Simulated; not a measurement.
Results of a calculation; reference values are marked as such.
Ionisation of the thorium ion Th2+, [Rn] 5f1 6d1, to [Rn] 5f1 as the strength of local exchange is varied. Code: a radial shooting solver on a logarithmic mesh with Libxc functionals. Model: scalar-relativistic Kohn-Sham, Slater X-alpha exchange (alpha = 2/3 is LDA exchange), no correlation, spin-polarised, spherical densities, point nucleus; open shells are filled with parallel spins first (spin-orbit coupling, left out, can overturn this in heavy ions).

| alpha | E(Th2+) (hartree) | exchange (hartree) | IE (eV) | -e of the level emptied (eV) | <r> of it (bohr) |
|---|---|---|---|---|---|
| 0.632 | -26401.6026 | -407.8460 | 16.626 | 13.060 (6d) | 2.946 |
| 0.667 | -26424.3707 | -430.8035 | 16.973 | 13.386 (6d) | 2.912 |
| 0.702 | -26447.1586 | -453.7998 | 17.325 | 13.719 (6d) | 2.879 |
| 0.75 | -26478.4424 | -485.4004 | 17.818 | 14.185 (6d) | 2.835 |
| 0.994 | -26638.0388 | -647.1611 | 20.479 | 16.732 (6d) | 2.635 |
| 1.046 | -26672.1743 | -681.8773 | 21.080 | 17.312 (6d) | 2.597 |

NIST Atomic Spectra Database: 18.32 +/- 0.05 eV (semi-empirical). The Delta-SCF value meets it near alpha = 0.80. Open shells are spherical and high-spin; term and fine-structure splittings are not resolved. Spin-orbit splitting is averaged out at the scalar-relativistic level.

Time and hardware: 12 timed runs behind this needed 0.33 to 0.36 s of wall time each (median 0.34 s), on one thread (processor not recorded).
